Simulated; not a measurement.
Values are calculated unless marked as measured or tabulated.
Ionisation of neutral uranium, [Rn] 5f3 6d1 7s2, to [Rn] 5f3 7s2 as the strength of local exchange is varied. Code: a radial shooting solver on a logarithmic mesh with Libxc functionals. Model: scalar-relativistic Kohn-Sham, Slater X-alpha exchange (alpha = 2/3 is LDA exchange), no correlation, spin-polarised, spherical densities, finite nucleus; open shells are filled with parallel spins first (spin-orbit coupling, left out, can overturn this in heavy ions); Fermi nuclear charge, rms radius 5.8571 fm.

[
 {"alpha": "0.629", "E(U) (hartree)": "-27912.3129", "exchange (hartree)": "-422.3579", "IE (eV)": "4.667", "-e of the level emptied (eV)": "1.777 (6d)", "<r> of it (bohr)": "3.327"},
 {"alpha": "0.667", "E(U) (hartree)": "-27938.0438", "exchange (hartree)": "-448.2976", "IE (eV)": "4.965", "-e of the level emptied (eV)": "2.024 (6d)", "<r> of it (bohr)": "3.258"},
 {"alpha": "0.68", "E(U) (hartree)": "-27946.8521", "exchange (hartree)": "-457.1826", "IE (eV)": "5.069", "-e of the level emptied (eV)": "2.111 (6d)", "<r> of it (bohr)": "3.236"},
 {"alpha": "0.882", "E(U) (hartree)": "-28084.0847", "exchange (hartree)": "-595.9580", "IE (eV)": "6.813", "-e of the level emptied (eV)": "3.623 (6d)", "<r> of it (bohr)": "2.946"},
 {"alpha": "1.037", "E(U) (hartree)": "-28189.8510", "exchange (hartree)": "-703.3544", "IE (eV)": "8.303", "-e of the level emptied (eV)": "4.964 (6d)", "<r> of it (bohr)": "2.776"}
]

NIST Atomic Spectra Database: 6.194 eV (measured). The Delta-SCF value meets it near alpha = 0.81. Open shells are spherical and high-spin; term and fine-structure splittings are not resolved. Spin-orbit splitting is averaged out at the scalar-relativistic level.

Run times: 10 timed runs behind this took 0.42 to 0.46 s of wall time each (median 0.44 s), on one thread (processor not recorded).
